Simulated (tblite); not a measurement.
C₆H₇F₃P (charge +1).
Atom-mapped SMILES: `[F:1][C:2]([F:3])([F:4])[CH:5]1[CH:6]=[CH:7][PH2+:8][CH:9]=[CH:10]1` (hydrogens: H11 on C5; H12 on C6; H13 on C7; H14, H15 on P8; H16 on C9; H17 on C10)

Geometry (GFN2-xTB, Å), atoms numbered from 1 in this order:
```
atom  x, y, z in Å
F1    -0.766   -0.437   -1.587
C2    -1.700   -0.245   -0.617
F3    -2.390   -1.368   -0.515
F4    -2.505    0.715   -1.038
C5    -0.975    0.126    0.698
C6    -0.232    1.407    0.429
C7     0.942    1.456   -0.198
P8     1.760   -0.068   -0.636
C9     1.088   -1.270    0.497
C10   -0.102   -1.048    1.052
H11   -1.749    0.277    1.456
H12   -0.731    2.317    0.731
H13    1.443    2.391   -0.409
H14    1.621   -0.413   -1.960
H15    3.115    0.058   -0.422
H16    1.688   -2.135    0.747
H17   -0.516   -1.751    1.762
```

Method: GFN2-xTB as coded in tblite; computed harmonic values from a numerical Hessian at the method's own geometry, unscaled. This tight-binding method is rough: wavenumbers can miss measured ones by several per cent, in bad cases by 10 to 20. Modes of hydrogen on phosphorus can be 10 to 20 % off. One conformer, not necessarily the lowest.

Harmonic wavenumbers (cm⁻¹): 72.5, 120.8, 155.8, 224.1, 284.7, 306.9, 387.0, 388.3, 420.6, 476.2, 480.8, 534.9, 567.7, 644.0, 684.4, 719.1, 729.0, 740.7, 783.0, 824.4, 856.8, 887.3, 897.1, 901.4, 931.7, 1013.9, 1042.2, 1042.6, 1121.3, 1139.1, 1147.4, 1155.2, 1208.8, 1254.2, 1278.5, 1299.7, 1612.2, 1646.2, 2414.4, 2434.4, 2980.7, 3051.8, 3052.2, 3078.6, 3079.0.

A = 2025, B = 985.1, C = 896.9 MHz; mass 167.024 u (most abundant isotopes); point group Cs, symmetry number 1.

**Question.** What is the zero-point energy?

**Answer.** Half the sum of the wavenumbers: 25036 cm⁻¹ = 299.49 kJ/mol.

**Question.** Entropy at 500 K, 1 bar (ideal gas, RRHO, classical rotation)?

**Answer.** Translation 183.43, rotation 130.19, vibration 184.49: S = 498.1 J/(mol K).

**Question.** And Cp and H(500 K) − H(0)?

**Answer.** Cp = 241.12 J/(mol K), of which vibrations give 207.87 (their classical limit is 45 R = 374.2); H(500 K) − H(0) = 68.46 kJ/mol without the zero-point energy, 51.84 from vibrations.

**Question.** Which modes carry the vibrational entropy at 500 K?

**Answer.** 72.5 cm⁻¹: 21.36; 120.8 cm⁻¹: 17.14; 155.8 cm⁻¹: 15.05; 224.1 cm⁻¹: 12.10; 284.7 cm⁻¹: 10.20; 306.9 cm⁻¹: 9.61 J/(mol K); the other 39 give 99.01 together.

**Question.** Blend soft modes into free rotors: weight 1/[1 + (100 cm⁻¹/ν̃)⁴] for the oscillator and the rest for a rotor with moment μB/(μ + B), μ = h/(8π²ν), B = 10⁻⁴⁴ kg m². What vibrational entropy results?

**Answer.** 178.17 J/(mol K) in place of 184.49, which changes −T·S at 500 K by +3.16 kJ/mol.

**Question.** How do the functions run with temperature in this model?

**Answer.** 
```tsv
T (K)	S (J/(mol K))	Cp (J/(mol K))	H − H(0) (kJ/mol)	G − H(0) (kJ/mol)	ln q(vib)
150	310.4	88.1	8.43	-38.14	1.67
250	367.2	138.9	19.76	-72.04	3.71
298.15	393.7	162.9	27.03	-90.36	4.80
400	448.1	207.3	45.97	-133.25	7.24
600	544.5	267.2	93.93	-232.75	12.21
900	663.4	317.5	182.41	-414.62	19.34
```

q(vib) and H(0) count from the zero-point level.

Hindered rotation and anharmonicity are outside this model. Other conformers, if any are populated, would add a mixing term that is left out.

Hardware: Intel Xeon 6975P-C, one thread, shared host with 192 logical CPUs at a one-minute load of 71. Cost: 0.56 s of wall time. This covers the Hessian and the dipole derivatives.
